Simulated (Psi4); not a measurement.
ClSi, charge +1, singlet, at a GFN2-xTB geometry (a state made from the parent by changing its charge).

Psi4 was given this input:
```
memory 2 GB

molecule {
1 1
  Si   -0.00000000   -0.00000000   -1.05277662
  Cl    0.00000000    0.00000000    0.86699251
}

set basis cc-pvdz

energy('blyp')
print_variables()
```

Estimate the total energy that BLYP/cc-pVDZ in Psi4 1.11 returns for this input.

-749.398344 Ha

Predict the number of basis functions from BLYP/cc-pVDZ.

36
